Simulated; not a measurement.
# Reading a saddle point

A first-order saddle point of BSiH7O2, singlet, PBE0-D4/def2-TZVP, with one imaginary mode of 1166i cm⁻¹:

B1  (-0.194, 0.700, -0.072)
H2  (0.980, 1.435, -0.009)
O3  (-0.773, 0.838, -1.337)
O4  (-0.948, 0.993, 1.081)
H5  (1.058, 0.406, -0.024)
Si6  (0.388, -1.433, -0.046)
H7  (-1.309, 1.633, -1.384)
H8  (-0.436, 1.200, 1.863)
H9  (1.168, -1.942, -1.206)
H10  (-0.996, -1.968, -0.078)
H11  (1.062, -1.863, 1.213)
(Å)

Computed with an electronic-structure code (basis: def2-TZVPP and def2-QZVPP); correlated methods freeze the cores. Extrapolation: Hartree–Fock as exp(−7.88 √X), correlation as X^−2.97.

Question: Which contacts change along the imaginary mode, and what lies on either side? (A judgement: the text doesn't fix the answer.)

Answer: Computed: The step is BH₃O₂ ([OH][BH][OH]) + SiH₄ → BSiH₅O₂ ([OH][B]([OH])[SiH3]) + H₂, with the molecules in contact on both sides. Shortening one way: B1–Si6, H2–H5; lengthening the same way: B1–H2, H5–Si6.
```tsv
pair	one side (Å)	saddle (Å)	other side (Å)
B1–Si6	4.10	2.21	2.04
H2–H5	4.92	1.03	0.75
B1–H2	1.20	1.39	4.05
H5–Si6	1.48	1.96	3.81
```

Question: Which side is lower, and how far does the saddle lie above each? (An estimate is asked for; the value comes from the calculation.)

Answer: The calculation gives: The side with B1–H2, H5–Si6 short is lower by 11.59 kcal/mol; the saddle lies 61.96 kcal/mol above it and 50.38 kcal/mol above the other (CCSD(T) at an estimated basis limit (MP2 extrapolated from triple and quadruple zeta, plus CCSD(T) − MP2 in triple zeta); electronic energies).

T1 diagnostic: at most 0.014.

Labels in which every atom is bracketed show which atoms are joined, not bond orders.

For scale, one of the runs: CCSD(T)/def2-TZVPP, 233 basis functions, launched by `dft run in.yaml --threads 4 --pin off --events-out ev --progress --plain --max-ram 9574MiB`. Hardware: 4 CPU threads of an Intel Xeon, shared host. Wall time 110 s; peak host memory 4.2 GiB.
